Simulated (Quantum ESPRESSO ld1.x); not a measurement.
The numbers below are computed, except where a source is named.
The aim is the berkelium ion Bk3+ in [Rn] 5f8. This ld1.x (Quantum ESPRESSO 7.5) run was made with `OMP_NUM_THREADS=1 ld1.x < ld1.in > ld1.out`. Can the result be used? Name any fault.

```
 &input
    zed=97.0,
    iswitch=1,
    rel=2,
    dft='PBE',
    config='[Rn] 5f8',
    cau_fact=90.93,
    prefix='ld1',
    max_out_wfc=37,
    file_charge='ld1.rho',
 /
```

Output (excerpt):

```
     Program LD1 v.7.5 starts

 %%%%%%%%%%%%%%%%%%%%%%%%%%%%%%%%%%%%%%%%%%%%%%%%%%%%%%%%%%%%%%%%%%%%%%%%%%%%%%
     Error in routine dirsol (1):
     no classical turning point found
 %%%%%%%%%%%%%%%%%%%%%%%%%%%%%%%%%%%%%%%%%%%%%%%%%%%%%%%%%%%%%%%%%%%%%%%%%%%%%%

     stopping ...
```

Answer. No (crashed). The line at issue: rel=2 cau_fact=90.93. The program stops in dirsol with "no classical turning point found": with c below Z the Dirac equation of a point nucleus has no 1s solution. The sound input gives -32075.860 hartree.

Of two timed runs behind this (1 unconverged or failed), the shorter lasted 0.53 s of wall time and the longer 0.82 s, on one thread (processor not recorded).
